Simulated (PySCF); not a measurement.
## C2H11B3GaN3O

The system: C2H11B3GaN3O, a molecule; neutral, singlet. The structure, one conformer, was relaxed in the gas phase by PBE0-D3(BJ)/def2-SVP. No frequency run checks that it is a minimum.

SMILES: [CH3][Ga]([CH3])[O]B1NBNBN1

| atom | x (Å) | y (Å) | z (Å) |
| --- | --- | --- | --- |
| N1 | 1.984 | -0.348 | 0.448 |
| B2 | 2.852 | -0.803 | 1.475 |
| N3 | 2.262 | -1.230 | 2.705 |
| B4 | 0.849 | -1.206 | 2.919 |
| N5 | 0.027 | -0.740 | 1.859 |
| B6 | 0.549 | -0.292 | 0.589 |
| O7 | -0.252 | 0.152 | -0.403 |
| Ga8 | -1.375 | 0.758 | -1.655 |
| C9 | -2.022 | -0.637 | -2.863 |
| C10 | -1.735 | 2.678 | -1.543 |
| H11 | 2.381 | -0.038 | -0.429 |
| H12 | 4.054 | -0.829 | 1.318 |
| H13 | 2.863 | -1.557 | 3.448 |
| H14 | 0.370 | -1.571 | 3.971 |
| H15 | -0.975 | -0.715 | 1.991 |
| H16 | -1.178 | -1.247 | -3.219 |
| H17 | -2.703 | -1.309 | -2.316 |
| H18 | -2.561 | -0.228 | -3.730 |
| H19 | -1.779 | 3.141 | -2.540 |
| H20 | -0.963 | 3.180 | -0.943 |
| H21 | -2.710 | 2.846 | -1.057 |

Shieldings: GIAO PBE0/pcSseg-1. Shifts are against computed references at the same level: C TMS (σ 184.4 ppm), H TMS (σ 31.27 ppm). Core levels by delta-SCF with SCAN, pcX-2 on the ionised atom and pcseg-1 elsewhere, spin-free X2C; from the vacuum level, for chosen atoms.

(1) Give the NMR and core-level values of the distinct atoms.

(2) By CAM-B3LYP/def2-SVPD (TDDFT singlets, Tamm-Dancoff triplets, ionisation by delta-SCF), where does absorption start, and what does vertical ionisation take?

## Answers

(1) 
```
      atoms   bonded to  σ (ppm)  δ (ppm)  core level (eV)
         N1   2 B + 1 H    137.9        -        1s 403.93
         B2   2 N + 1 H     72.4        -        1s 195.21
         N3   2 B + 1 H    128.1        -                -
         B4   2 N + 1 H     72.4        -                -
         N5   2 B + 1 H    137.9        -        1s 403.94
         B6   2 N + 1 O     80.9        -        1s 196.06
         O7  1 B + 1 Ga    165.4        -        1s 536.55
        Ga8   2 C + 1 O   1259.7        -                -
         C9  1 Ga + 3 H    189.2     -4.8                -
        C10  1 Ga + 3 H    188.2     -3.8                -
        H11         1 N    26.94     4.33                -
        H12         1 B    26.61     4.66                -
        H13         1 N    26.25     5.02                -
        H14         1 B    26.62     4.65                -
        H15         1 N    27.02     4.25                -
H16 H17 H18         1 C    31.16     0.11                -
H19 H20 H21         1 C    31.12     0.15                -
```

Values are those of this one static structure, with the three H of a rotating XH3 group averaged; atoms that internal rotation interchanges would show their mean in an NMR spectrum.

The core-hole state of B2 is spin-contaminated (⟨S²⟩ 0.81 against 0.75 for a pure doublet), so that value and differences from it are less sure.

(2) The first singlet with intensity lies at 6.39 eV (f 0.045); what lies below it is dark. The lowest singlet lies at 5.69 eV (f 0.000), the strongest of the first 6 at 6.95 eV (f 0.101), the lowest triplet at 5.45 eV; vertical ionisation takes 9.13 eV.

Shieldings and excitations lack spin-orbit coupling, which matters at and next to atoms heavier than Zn.
